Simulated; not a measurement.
Basis sets compared for mer-MoBr3(py)3 (C15H15Br3MoN3). The state is a quartet with charge 0. Geometry PBE-D4/def2-SVP. The program on 4 threads of AMD EPYC 7R13 on a shared host and a share (37 GiB) of an NVIDIA H100 80GB HBM3; times are rough, and most runs start from earlier orbitals.

Cartesian coordinates in Å:
```
Br -2.0771 1.3579 -1.1884
Br 2.4858 0.5639 1.0322
Br 0.7562 3.5503 -0.2866
C 0.7045 -2.0041 -0.2219
C 0.4453 -3.3741 -0.1350
C -0.8140 -3.8079 0.3060
C -1.7735 -2.8383 0.6345
C -1.4509 -1.4854 0.5026
C 0.5043 -0.0776 -2.9674
C 1.0695 -0.3606 -4.2135
C 2.3249 0.1774 -4.5322
C 2.9662 0.9842 -3.5813
C 2.3454 1.2188 -2.3516
C -0.3936 0.5909 2.9261
C -0.9814 0.7575 4.1827
C -1.8995 1.8003 4.3746
C -2.1919 2.6400 3.2902
C -1.5722 2.4099 2.0591
Mo 0.2313 1.0881 -0.0881
N -0.2278 -1.0638 0.0856
N 1.1305 0.6947 -2.0440
N -0.6848 1.3981 1.8749
H 1.6922 -1.6206 -0.5167
H 1.2364 -4.0886 -0.4042
H -1.0432 -4.8807 0.3921
H -2.7773 -3.1197 0.9836
H -2.1876 -0.6938 0.7030
H -0.4941 -0.4452 -2.6875
H 0.5168 -0.9905 -4.9249
H 2.7929 -0.0238 -5.5078
H 3.9471 1.4382 -3.7814
H 2.8087 1.8416 -1.5734
H 0.3600 -0.1882 2.7381
H -0.7067 0.0758 5.0002
H -2.3746 1.9595 5.3544
H -2.8975 3.4773 3.3866
H -1.7705 3.0385 1.1795
```

In the def2 sets Mo takes a core potential; there is no spin–orbit coupling. Single mean-field runs in def2-SVP, def2-TZVP are fitted with def2-universal-jkfit.

Binding counts from free atoms (Br doublet, C triplet, Mo septet, N quartet, H doublet) in the same basis, without a counterpoise term.

```json
{"level": "PBE-D4/def2-SVP", "functions": "454", "energy (Eh)": "-8532.3088", "HOMO (eV)": "-3.90", "LUMO (eV)": "-3.16", "binding per atom (eV)": "5.03", "wall time": "4.6 s"}
{"level": "PBE0-D4/def2-SVP", "functions": "454", "energy (Eh)": "-8532.5928", "HOMO (eV)": "-5.21", "LUMO (eV)": "-2.28", "binding per atom (eV)": "4.90", "wall time": "6.5 s"}
```

**Question.** Estimate the rows for PBE-D4/def2-TZVP (with forces), PBE0-D4/def2-TZVP.

**Answer.** 
```tsv
level	functions	energy (Eh)	HOMO (eV)	LUMO (eV)	binding per atom (eV)	wall time
PBE-D4/def2-TZVP (with forces)	832	-8534.0499	-4.06	-3.28	4.95	9 s
PBE0-D4/def2-TZVP	832	-8534.3255	-5.33	-2.36	4.82	10 s
```
